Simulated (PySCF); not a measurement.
# Heavy-atom effects in W(CO)6 (SMILES [O+]#[C-]->[W](<-[C-]#[O+])(<-[C-]#[O+])(<-[C-]#[O+])(<-[C-]#[O+])<-[C-]#[O+])

Geometry:
```tsv
atom	x (Å)	y (Å)	z (Å)
W1	0.001	0.000	0.000
C2	-0.010	-0.003	2.010
O3	-0.018	-0.005	3.147
C4	0.010	0.004	-2.011
O5	0.016	0.008	-3.147
C6	2.011	0.008	0.006
O7	3.148	0.014	0.008
C8	-2.010	-0.009	-0.008
O9	-3.147	-0.015	-0.012
C10	-0.010	2.010	0.003
O11	-0.017	3.147	0.006
C12	0.011	-2.010	-0.001
O13	0.016	-3.147	0.000
```

Level of theory for the GIAO shieldings: PBE0/x2c-SVPall-2c (x2c-SVPall-2c with s functions decontracted on W), isolated molecule, Gaussian nuclear model, structure from GFN2-xTB (PySCF 2.14.0). The geometry comes from tight binding, so the shape of the complex may be an artefact.

Equivalent atoms are averaged.

Isotropic shieldings, spin-free X2C:
| atoms | σ (ppm) |
| --- | --- |
| W1 | 5502 |
| O3/O5/O7/O9/O11/O13 | -25.4 |
| C2/C4/C6/C8/C10/C12 | 1.8 |

Task: Give the shieldings of the two-component calculation and the changes.

Result: 
```json
{"atoms": "W1", "place against the nearest atom past Zn": "itself", "spin change": "+3684", "σ, full (ppm)": "9186"}
{"atoms": "O3/O5/O7/O9/O11/O13", "place against the nearest atom past Zn": "2 bonds away", "spin change": "-2.7", "σ, full (ppm)": "-28.1"}
{"atoms": "C2/C4/C6/C8/C10/C12", "place against the nearest atom past Zn": "bonded", "spin change": "+14.8", "σ, full (ppm)": "16.5"}
```

Spin change: spin–orbit X2C less spin-free X2C; at a heavy nucleus it also holds the spin-dependent field terms, which shield all compounds of the element alike (a few ppm at F already). At C2/C4/C6/C8/C10/C12 (bonded): shielded by 14.8 ppm, so its chemical shift falls against a spin-free estimate.

Task: How much does spin–orbit coupling lower the total energy, and what happens to the HOMO–LUMO gap?

Result: With screened-nuclear spin–orbit coupling the energy falls by 321.0 eV, nearly all of it in the cores of the heavy atoms; the gap goes from 5.51 to 5.35 eV.

Cost: of two timed runs behind this (inputs of 13 atoms), the shorter took 4 min of wall time and the longer 14 min, on one thread of Arm Neoverse V2. The hosts were shared, so the times are rough.
